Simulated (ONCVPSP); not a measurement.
**At (Z = 85): excitation energies, all-electron against ONCV**

* Element: At
* Generator: ONCVPSP 4.0.1
* Type: optimised norm-conserving Vanderbilt (ONCV)
* Functional: BLYP
* Relativity: fully relativistic
* Frozen core: [Kr] 4d10 4f14
* Valence charge: 25
* Reference configuration: 5s2 5p6 5d10 6s2 6p5
* Partial waves: 5s+6s: rc 1.45 bohr, ncon 5, nbas 9, qcut 6.6 1/bohr, 2 projectors; 5p+6p: rc 1.25 bohr, ncon 4, nbas 9, qcut 10.6 1/bohr, 2 projectors; 5d: rc 1.55 bohr, ncon 4, nbas 8, qcut 12.2 1/bohr, 3 projectors, debl 2.3 Ha
* Local potential: polynomial inside 0.80 bohr (lpopt 5, dvloc0 4 Ha)
* Core correction: none

Open shells are filled in proportion to 2j + 1.

Energies are relative to the spin-unpolarised reference configuration 5s2 5p6 5d10 6s2 6p5; without spin polarisation the order of configurations can differ from experiment.

```json
{"valence configuration": "5s2 5p6 5d10 6s2 6p3", "charge": "+2", "ΔE all-electron (eV)": "29.356", "error AE − PS (meV)": "+1.8"}
{"valence configuration": "5s2 5p6 5d10 6s2 6p2", "charge": "+3", "ΔE all-electron (eV)": "57.170", "error AE − PS (meV)": "+2.5"}
{"valence configuration": "5s2 5p6 5d10 6s1 6p6", "charge": "0", "ΔE all-electron (eV)": "12.552", "error AE − PS (meV)": "-1.2"}
```

**Question.** What are ΔE and the potential's error for 5s2 5p6 5d10 6s2 6p4?

**Answer.** ΔE = 10.549 eV all-electron; the error (AE − PS) is +0.9 meV.

Note: ghosts flagged at negative energy: s at -32.6 eV; GHOST(+) flagged for p3/2 at 315.6 eV, p1/2 at 405.3 eV. A true bound ghost makes a file unfit for plane-wave use.

Time and hardware: the ONCVPSP run behind this took 11 s of wall time on one thread (processor not recorded).
